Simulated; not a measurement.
Task: These are the eigenvalues of the occupied orbitals of an atom or ion with whole-number occupations (hartree). All-electron calculation, Dirac Kohn-Sham, PBE, spin-unpolarised, spherical densities, finite nucleus; Fermi nuclear charge, rms radius of each element as measured or else 0.836 A^(1/3) + 0.57 fm. Program: a radial shooting solver on a logarithmic mesh with Libxc functionals.

1s1/2: -4256.355
2s1/2: -966.5952
2p1/2: -942.2523
2p3/2: -814.1448
3s1/2: -379.7128
3p1/2: -370.3994
3p3/2: -336.4809

Which element is it, and in what charge state? The configuration may be excited. Open shells, if any, fill j = l - 1/2 first.

Result: Z = 90, thorium, charge +72: Th72+ in [Ar]. The list shows which subshells hold electrons but not how many an open one holds; the 1s level, -4256.4 hartree, gives Z - s = 92.3 by -(Z - s)^2/2, which with screening and relativity narrows Z to a few neighbours, and the depths of the outer levels then fix element, charge and occupations together.

The calculation behind this needed 0.06 s of wall time on one thread (processor not recorded).
